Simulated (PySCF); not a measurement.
The numbers below are computed, except where a source is named.
**Si2GeH7NF**

The system: Si2GeH7NF, a small molecule (built as: Si site whose three back bonds go to NHSiH3, GeH3, F); neutral, doublet. The structure, one conformer, was relaxed in the gas phase by PBE0-D3(BJ)/def2-SVP. No frequency run checks that it is a minimum.

SMILES: F[Si]([GeH3])N[SiH3]

```csv
atom,x (Å),y (Å),z (Å)
Si1,-1.086,0.908,-0.081
N2,-0.033,0.200,-1.268
Si3,1.713,0.158,-1.266
Ge4,-1.058,-0.377,1.962
F5,-2.574,0.733,-0.746
H6,-0.513,-0.158,-2.093
H7,2.288,0.881,-2.442
H8,2.145,0.830,-0.005
H9,2.232,-1.243,-1.285
H10,-1.580,-1.811,1.738
H11,-1.909,0.305,3.048
H12,0.402,-0.449,2.451
```

EPR values by unrestricted B3LYP, IGLO-III on F N Si, def2-TZVP-core on Ge, pcH-1 on H (-core: s and p functions uncontracted, three tight s functions added).

Q: Predict g and the largest hyperfine couplings. Where does the spin sit?

A: g = 2.0003, 2.0028, 2.0051. The spin sits on Si1 (71 %, bonded to 1 F + 1 Ge + 1 N) by Mulliken populations.
```csv
atom,isotope,isotropic (MHz),"dipolar, principal values (MHz)"
Si1,29Si,-638.7,"-120.1, 57.2, 62.8"
F5,19F,102.7,"-88.9, -84.3, 173.2"
Ge4,73Ge,-92.8,"-17.5, 8.1, 9.3"
H10,1H,69.9,"-2.7, 0.1, 2.6"
N2,14N,17.7,"-5.8, -5.3, 11.1"
H6,1H,-1.1,"-7.4, -2.1, 9.4"
```

Q: How do the isotropic couplings move with BHandHLYP?

A: Si1 -638.7 to -668.6 MHz, F5 102.7 to 127.8 MHz, Ge4 -92.8 to -90.9 MHz, H10 69.9 to 68.6 MHz.

Hyperfine couplings lack scalar relativity, which matters from Cu on.

Timing: of two timed runs behind this (inputs of 12 atoms), the shorter needed 2.8 min of wall time and the longer 3 min, on one thread of AMD EPYC 7R43. The hosts were shared, so the times are rough.
